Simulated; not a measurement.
Reactions of ClFGeH4SSi (`F[SiH](Cl)[S][GeH3]`).

Computed with an electronic-structure code on PBE0-D4/def2-TZVP structures; ΔE is electronic, products minus reactants. CCSD(T)/CBS adds triple-zeta CCSD(T) − MP2 to the extrapolated MP2 energy (def2 sets, frozen cores). This one scheme is used for every species, atoms too. Open shells (•) are unrestricted, without spin–orbit coupling. Spin–orbit coupling would lower the free atoms: a little for Cl, F, S, Si; clearly for Ge. Bonds to Ge are less sure, by a few kJ/mol each and by 10 to 20 or more in all where they break to atoms, as the def2 sets lack core-valence functions. Scalar relativity is left out up to krypton. Each species was taken in one conformer, which may not be the lowest.

Problem. Order these by ΔE at CCSD(T)/CBS, lowest first. (Estimate.)
A. `F[SiH](Cl)[S][GeH3]` + H₂ → `F[SiH2]Cl` + `[SH][GeH3]`
B. `F[SiH](Cl)[S][GeH3]` + H₂O → `O[SiH](F)[S][GeH3]` + HCl
C. `F[SiH](Cl)[S][GeH3]` → `[S][GeH3]`• + `F[SiH]Cl`•
D. `F[SiH](Cl)[S][GeH3]` + H₂ → `Cl[SiH2][S][GeH3]` + H–F
E. `F[SiH](Cl)[S][GeH3]` → Cl• + F• + Ge• + 4 H• + S• + Si•
F. `F[SiH](Cl)[S][GeH3]` → `[GeH3]`• + `F[SiH]([S])Cl`•
G. `F[SiH](Cl)[S][GeH3]` + `C[SiH](S)Cl` → `C[Si@@H](Cl)S[Si@@H](F)Cl` + `[SH][GeH3]`
H. `F[SiH](Cl)[S][GeH3]` + H–F → `F[SiH](F)[S][GeH3]` + HCl

Solution. H (-0.47 eV), B (-0.07 eV), G (+0.03 eV), A (+0.58 eV), D (+1.30 eV), F (+3.71 eV), C (+4.26 eV), E (+29.61 eV).

Largest T1 diagnostic: 0.013, for `F[SiH]Cl`•.

Wall times of runs on species here (2 to 12 atoms): PBE0-D4/def2-TZVP relaxation (16 runs), 0.15 s to 1.7 min each on 2 to 4 threads, plus one NVIDIA H100 GPU for one of the runs; PBE0-D4/def2-TZVP vibrational analysis (14 runs), 0.15 s to 3 min each on 2 to 4 threads. They ran on various AMD EPYC, Arm Neoverse and Intel Xeon processors (where recorded). Some hosts and some GPUs were shared, so the times are rough. The program was a development build.
